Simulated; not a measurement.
Isolated molecules relaxed with PBE0-D4/def2-TZVP; ΔE leaves out vibrations. CBS: MP2 limit from def2 TZ/QZ plus the TZ coupled-cluster correction, frozen cores. This one scheme is used for every species. Functionals use def2-TZVPP. B3LYP here is the variant with VWN-RPA as its local correlation; programs differ in this. One conformer a species, not always the lowest.

Reaction (ligand exchange at the Si–O bond): `O[Si@H]1S[C@H]1F` + NH₃ → `N[Si@@H]1S[C@@H]1F` + H₂O

Problem. Is it downhill or uphill in electronic energy at CCSD(T)/CBS, and by how much? (Estimate.)

Solution. The calculation gave: Uphill: ΔE = +9.1 kcal/mol.

Problem. What do these levels give: PBE-D4, r2SCAN-D4, ωB97M-V, B2PLYP, PBE, B3LYP, HF/def2-TZVPP, SCS-MP2/def2-TZVPP, CCSD/def2-TZVPP, SCS-MP2/def2-QZVPP, HF/CBS(def2), CCSD/CBS(def2)? (Estimate.)

Solution. The calculation gave: PBE-D4 9.1, r2SCAN-D4 10.1, ωB97M-V 9.7, B2PLYP 10.2, PBE 9.5, B3LYP 10.3, HF/def2-TZVPP 10.8, SCS-MP2/def2-TZVPP 9.9, CCSD/def2-TZVPP 9.8, SCS-MP2/def2-QZVPP 9.6, HF/CBS(def2) 10.8, CCSD/CBS(def2) 9.2 kcal/mol.

Largest T1 diagnostic among the species: 0.013.

In def2-TZVPP, CCSD(T) changes the Hartree–Fock value by −1.1 kcal/mol (the triples alone add −0.0 kcal/mol) and MP2 changes it by −1.3 kcal/mol.

Wall times of runs on species here (3 to 9 atoms): PBE0-D4/def2-TZVPP single point (4 runs), 0.2 to 4.5 s each; CCSD(T)/def2-TZVPP single point (4 runs), 0.3 s to 2.4 min each. They ran on 2 to 4 threads of various AMD EPYC, Arm Neoverse and Intel Xeon processors (where recorded). Some hosts were shared, so the times are rough. The program was a development build.
